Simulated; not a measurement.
`[CH3][V]([NH2])(=[O])[F]` + HCl → `[CH3][V](=[O])([F])[Cl]` + NH₃ at 400 K and 1 bar (ligand exchange at a V–N bond).

Program: an electronic-structure code. Geometries: PBE0-D4/def2-TZVP. ΔE: electronic, gas phase. CCSD(T)/CBS is the MP2 limit (def2-TZVPP, def2-QZVPP) plus CCSD(T) − MP2 in def2-TZVPP, frozen cores. This one scheme is used for every species. For V outer-core shells are correlated without core-valence functions, which leaves a few kJ/mol of doubt a bond. Scalar relativity is left out up to krypton. One conformer a species, not always the lowest.

| species | CCSD(T)/CBS energy (Eh) | H − E (kJ/mol) | S (J/(mol·K)) |
| --- | --- | --- | --- |
| `[CH3][V]([NH2])(=[O])[F]` | -1214.29324 | 211.1 | 383.8 |
| HCl | -460.38127 | 29.6 | 195.4 |
| `[CH3][V](=[O])([F])[Cl]` | -1618.18468 | 144.6 | 382.4 |
| NH₃ | -56.50880 | 104.2 | 203.1 |

H − E and S are ideal-gas, rigid-rotor, harmonic terms from PBE0-D4/def2-TZVP, for one conformer and one mirror image of each species. 1 Eh = 2625.50 kJ/mol, R = 8.31446 J/(mol·K).

Question: By hand: ΔE, ΔH, ΔS and ΔG.

Answer: ΔE = (-1618.18468) + (-56.50880) − (-1214.29324) − (-460.38127) = -0.01897 Eh = -49.8 kJ/mol. Δ(H − E) = 144.6 + 104.2 − 211.1 − 29.6 = 8.1, so ΔH = -41.7 kJ/mol. ΔS = 382.4 + 203.1 − 383.8 − 195.4 = 6.3 J/(mol·K). ΔG = -41.7 − 400 × (6.3)/1000 = -44.2 kJ/mol.

Question: By hand: the equilibrium constant, and the temperature at which ΔG would vanish if ΔH and ΔS stayed fixed.

Answer: log₁₀ K = −ΔG/(RT ln 10) = 5.8. ΔH and −TΔS have one sign here, so there is no such temperature.

The number of gas molecules stays the same, so ΔS is small and ΔH decides. A doubt of 5 kJ/mol in ΔE shifts log₁₀ K by 0.7 here. Other conformers and mirror images would add mixing entropy, several J/(mol·K) or more a flexible species. These are equilibria of isolated gas molecules and say nothing of rates. Largest T1 diagnostic: 0.032 (customary marks: 0.02 for closed shells, 0.045 for open ones).

ΔS is within the doubt of such terms, so its sign, and with it that verdict, could turn.

Wall-clock times of runs on species here (2 to 10 atoms): PBE0-D4/def2-TZVPP single point (4 runs), 0.2 to 6.5 s each on 2 to 4 threads; CCSD(T)/def2-QZVPP single point (2 runs), 0.95 to 10 s each on 2 threads; PBE0-D4/def2-TZVP relaxation (4 runs), 0.65 to 44 s each on 2 to 4 threads; MP2/def2-QZVPP single point (2 runs), 35 to 48 s each on 4 threads; PBE0-D4/def2-TZVP vibrational analysis (4 runs), 1.5 s to 3.6 min each on 2 to 4 threads; CCSD(T)/def2-TZVPP single point (4 runs), 0.25 s to 7.2 min each on 2 to 4 threads. They ran on various AMD EPYC and Arm Neoverse processors (where recorded). Some hosts were shared with other jobs. The program was a development build.
